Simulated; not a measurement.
Results of a calculation; reference values are marked as such.
Species: Fr45+. Configuration: [Kr] 4d6.

Level of theory: scalar-relativistic Kohn-Sham, SCAN, spin-polarised, spherical densities, finite nucleus; open shells are filled with parallel spins first (spin-orbit coupling, left out, can overturn this in heavy ions); meta-GGA in the generalised Kohn-Sham scheme; Fermi nuclear charge, rms radius 5.6951 fm (a radial shooting solver on a logarithmic mesh with Libxc functionals).

Energy parts (hartree):
| part | energy |
|---|---|
| total | -22906.7290 |
| kinetic | 26550.2701 |
| electron-nucleus | -54093.6217 |
| Hartree | 4979.0627 |
| exchange-correlation | -342.4401 |

Orbitals (lengths in bohr, moments of r in powers of bohr; <r^-3> diverges for s and p1/2; r(90%) holds 90 % of the orbital's charge):
orbital	occ.	eigenvalue (hartree)	r(90%)	<r^-3>	<r^4>	<r^2>
1s up	1	-3805.518	0.0273	-	2.627e-07	0.0003057
1s down	1	-3805.505	0.0273	-	2.627e-07	0.0003057
2s up	1	-761.4942	0.0969	-	0.00003683	0.004594
2s down	1	-761.3433	0.0969	-	0.00003683	0.004594
2p up	3	-655.8927	0.0934	37620	0.00003190	0.004002
2p down	3	-655.7393	0.0934	37630	0.00003190	0.004002
3s up	1	-245.6292	0.233	-	0.001253	0.02891
3s down	1	-245.5260	0.233	-	0.001250	0.02889
3p up	3	-215.5677	0.241	9153	0.001421	0.03025
3p down	3	-215.4463	0.241	9155	0.001416	0.03021
3d up	5	-187.7269	0.226	1064	0.001071	0.02496
3d down	5	-187.5446	0.226	1063	0.001068	0.02494
4s up	1	-109.5314	0.459	-	0.01947	0.1184
4s down	1	-108.8925	0.460	-	0.01957	0.1186
4p up	3	-98.60531	0.483	2909	0.02365	0.1296
4p down	3	-97.98527	0.484	2898	0.02380	0.1300
4d up	5	-87.51898	0.491	330.8	0.02481	0.1304
4d down	1	-86.90308	0.492	330.6	0.02497	0.1308

The highest occupied level is 4d down at -2364.8 eV. Spin moment in Bohr magnetons: 4. The electron density at the nucleus is 4.457e+06 e/bohr^3 (large components only). For comparison, the ionisation energy in NIST's Atomic Spectra Database is 2384 eV (theoretical). In exact Kohn-Sham theory the highest level is minus the ionisation energy, but local and semilocal functionals leave it too shallow, through self-interaction and a potential that decays too fast; potentials with the right tail come closer. Summed over all electrons, <r^2> = 2.321 bohr^2, which gives a Langevin (diamagnetic) susceptibility term of -1.84 x 10^-6 cm^3/mol. The density falls to 0.001 e/bohr^3 at r = 0.93 bohr.

Time and hardware: the calculation behind this took 0.18 s (wall time) on one thread (processor not recorded).
